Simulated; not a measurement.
Problem. Species: Pa4+. Configuration: [Rn] 5f1. All-electron calculation, scalar-relativistic Kohn-Sham, PBE, spin-polarised, spherical densities, finite nucleus; open shells are filled with parallel spins first (spin-orbit coupling, left out, can overturn this in heavy ions); Fermi nuclear charge, rms radius 5.6995 fm. Program: a radial shooting solver on a logarithmic mesh with Libxc functionals. Some entries of the table are withheld. Estimate them.

| orbital | occ. | eigenvalue (Ry) | r(max) (bohr) | <1/r> (bohr^-1) |
|---|---|---|---|---|
| 1s down | 1 | -8299.944 | 0.008291 | 120.2 |
| 1s up | 1 | -8299.944 | 0.008291 | 120.2 |
| 2s up | 1 | -1547.872 | 0.04913 | 28.33 |
| 2s down | 1 | -1547.872 | 0.04913 | 28.33 |
| 2p up | 3 | -1292.092 | 0.04184 | 23.82 |
| 2p down | 3 | -1292.092 | 0.04184 | 23.82 |
| 3s up | 1 | -391.4444 | 0.1390 | 10.46 |
| 3s down | 1 | -391.4378 | 0.1390 | 10.46 |
| 3p up | 3 | -320.1912 | 0.1414 | 9.182 |
| 3p down | 3 | -320.1844 | 0.1414 | 9.182 |
| 3d up | 5 | -257.1027 | 0.1156 | 8.530 |
| 3d down | 5 | -257.0974 | 0.1156 | 8.530 |
| 4s up | 1 | -101.0931 | 0.3097 | 4.559 |
| 4s down | 1 | -101.0887 | 0.3097 | 4.558 |
| 4p up | 3 | -77.79042 | 0.3304 | 4.023 |
| 4p down | 3 | -77.78680 | 0.3304 | 4.023 |
| 4d up | 5 | -53.90942 | 0.3337 | 3.634 |
| 4d down | 5 | -53.90552 | 0.3337 | 3.634 |
| 4f up | 7 | -28.46989 | 0.2908 | 3.287 |
| 4f down | 7 | -28.46356 | 0.2908 | 3.287 |
| 5s up | 1 | -24.43824 | 0.6464 | 2.044 |
| 5s down | 1 | -24.41554 | 0.6462 | 2.046 |
| 5p up | 3 | -17.28200 | 0.7177 | 1.767 |
| 5p down | 3 | -17.25082 | 0.7174 | 1.769 |
| 5d up | 5 | -9.63216 | 0.8140 | 1.463 |
| 5d down | 5 | -9.59123 | 0.8134 | 1.464 |
| 6s up | 1 | -5.99725 | 1.372 | 0.8908 |
| 6s down | 1 | -5.95143 | 1.373 | 0.8891 |
| 6p up | 3 | -4.18292 | 1.615 | (1) |
| 6p down | 3 | -4.14626 | 1.618 | (2) |
| 5f up | 1 | -2.81318 | 1.083 | (3) |
| 5f down | 0 | -2.76808 | 1.082 | (4) |

Solution. 
(1) 6p up <1/r> (bohr^-1): 0.7318
(2) 6p down <1/r> (bohr^-1): 0.7292
(3) 5f up <1/r> (bohr^-1): 0.9428
(4) 5f down <1/r> (bohr^-1): 0.9406

The run behind this took 0.34 s on one thread (processor not recorded).
